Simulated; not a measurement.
All-electron atom: Rn XXXIX in [Kr] 4d10 4f2. Calculated with a radial shooting solver on a logarithmic mesh with Libxc functionals: scalar-relativistic Kohn-Sham, PBE, spin-polarised, spherical densities, point nucleus; open shells are filled with parallel spins first (spin-orbit coupling, left out, can overturn this in heavy ions).

Local quantities along the radius. ELF = 1/(1 + alpha^2) is the electron localisation function; alpha = (tau - tau_W)/tau_unif compares the Pauli kinetic energy density with that of the uniform gas (summed over spins). tau is taken from the large components.

```
   r/bohr * ELF (the largest magnitude, 1, reaches the edge; | marks zero)
0.0007532 |                                                      *
0.0008561 |                                                      *
 0.000973 |                                                      *
 0.001106 |                                                      *
 0.001257 |                                                      *
 0.001429 |                                                      *
 0.001624 |                                                      *
 0.001845 |                                                      *
 0.002097 |                                                      *
 0.002384 |                                                      *
 0.002709 |                                                      *
 0.003079 |                                                      *
   0.0035 |                                                      *
 0.003977 |                                                      *
 0.004521 |                                                      *
 0.005138 |                                                      *
 0.005839 |                                                     *
 0.006637 |                                                     *
 0.007543 |                                                     *
 0.008573 |                                                    *
 0.009744 |                                                  *
  0.01107 |                                              *
  0.01259 |                                         *
  0.01431 |                                 *
  0.01626 |                          *
  0.01848 |                    *
    0.021 |                 *
  0.02387 |                  *
  0.02713 |                      *
  0.03083 |                            *
  0.03505 |                                  *
  0.03983 |                                      *
  0.04527 |                                        *
  0.05145 |                                      *
  0.05848 |                                 *
  0.06646 |                          *
  0.07554 |                    *
  0.08585 |                   *
  0.09758 |                       *
   0.1109 |                               *
    0.126 |                                     *
   0.1433 |                                       *
   0.1628 |                                    *
   0.1851 |                         *
   0.2103 |              *
    0.239 |             *
   0.2717 |                      *
   0.3088 |                                   *
   0.3509 |                                          *
   0.3989 |                                          *
   0.4533 |                                       *
   0.5152 |                              *
   0.5856 |                 *
   0.6656 |     *
   0.7564 |*
   0.8597 *
   0.9771 *
    1.111 *
    1.262 *
```

On this mesh the ELF has minima near r = 0.021, 0.086, 0.24 bohr, which separate the shells, and maxima near 0.045 (0.74), 0.14 (0.73), 0.40 (0.78).

Self-consistent cycle (total energy in hartree, residual of the potential): 1: -22554.74182, 1e+02; 2: -22657.35967, 7e+01; 3: -22726.33052, 2e+00; 4: -22726.63537, 9e-01; 5: -22726.51294, 7e-02; 6: -22726.51108, 1e-03; 7: -22726.51119, 8e-04; 8: -22726.51121, 4e-04; 9: -22726.51123, 8e-06; 10: -22726.51123, 4e-06; 11: -22726.51123, 4e-07; 12: -22726.51123, 3e-08; 13: -22726.51123, 2e-09.

Timing: the calculation behind this took 6 s on one thread of Intel Xeon Platinum 8259CL. The host was shared with other jobs, which can slow a run.
